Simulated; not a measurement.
Reactions of B₂ClH₆NSi, SMILES `B[SiH](Cl)BN`.

Computed with an electronic-structure code on PBE0-D4/def2-TZVP structures; ΔE is electronic, products minus reactants. CCSD(T)/CBS adds triple-zeta CCSD(T) − MP2 to the extrapolated MP2 energy (def2 sets, frozen cores). This one scheme is used for every species. Functionals use def2-TZVPP. Elements past krypton have def2 core potentials. For Br, Ge, Sn outer-core shells are correlated without core-valence functions, which leaves a few kJ/mol of doubt a bond. Scalar relativity is left out up to krypton. One conformer a species, not always the lowest. Close contacts that the SMILES don't draw, and that count in the energies: Cl···B 2.10 Å in `[BH2][SnH2][CH2]Cl`; Br···B 2.50 Å in `B[SiH](Cl)Br`.

| reaction | ωB97X-V (kcal/mol) | PBE-D4 (kcal/mol) | MP2/CBS(def2) (kcal/mol) | B2PLYP (kcal/mol) | CCSD(T)/CBS(def2) (kcal/mol) |
| --- | --- | --- | --- | --- | --- |
| `B[SiH](Cl)BN` + `O[SiH3]` → `B[SiH](Cl)O[SiH3]` + `BN` | -28.5 | -23.0 | -30.2 | -30.0 | -28.8 |
| `B[SiH](Cl)BN` + `Cl[CH2][SnH3]` → `[BH2][SnH2][CH2]Cl` + `NB[SiH2]Cl` | -0.4 | -3.8 | -5.5 | -1.1 | -2.9 |
| `B[SiH](Cl)BN` + `[AlH2][SH]` → `B[S][AlH2]` + `NB[SiH2]Cl` | -20.8 | -20.1 | -23.4 | -22.2 | -21.5 |
| `B[SiH](Cl)BN` → `BBN` + `[SiH]Cl` | 49.2 | 48.2 | 50.4 | 44.0 | 47.3 |
| `B[SiH](Cl)BN` + `[SiH3][SiH2]N[SiH2]Cl` → `BN([SiH2][SiH3])[SiH2]Cl` + `NB[SiH2]Cl` | -30.7 | -29.0 | -32.9 | -32.0 | -31.4 |
| `B[SiH](Cl)BN` + `[SH][GeH3]` → `NB[S][GeH3]` + `B[SiH2]Cl` | -16.1 | -13.9 | -18.3 | -16.7 | -16.2 |
| `B[SiH](Cl)BN` + CH₄ → `B[SiH](C)Cl` + `BN` | 0.4 | 3.2 | -0.8 | -0.1 | 0.4 |
| `B[SiH](Cl)BN` + HBr → `B[SiH](Cl)Br` + `BN` | -21.8 | -23.6 | -26.4 | -23.5 | -23.1 |
| `B[SiH](Cl)BN` + `OB1CO1` → `BOB1CO1` + `NB[SiH2]Cl` | -29.8 | -26.1 | -31.0 | -31.6 | -30.0 |
| `B[SiH](Cl)BN` + H–F → `B[SiH](F)Cl` + `BN` | -33.9 | -28.3 | -33.6 | -35.8 | -32.6 |

Largest T1 diagnostic: 0.015, for `BOB1CO1`.

Wall-clock times of runs on species here (2 to 15 atoms): PBE-D4/def2-TZVPP single point (24 runs), 0.2 to 5.5 s each on 2 to 4 threads, plus one NVIDIA H100 GPU for one of the runs; PBE0-D4/def2-TZVP vibrational analysis (23 runs), 1.2 s to 6.3 min each on 2 to 4 threads. They ran on various AMD EPYC, Arm Neoverse and Intel Xeon processors (where recorded). Some hosts and some GPUs were shared, so the times are rough. The program was a development build.
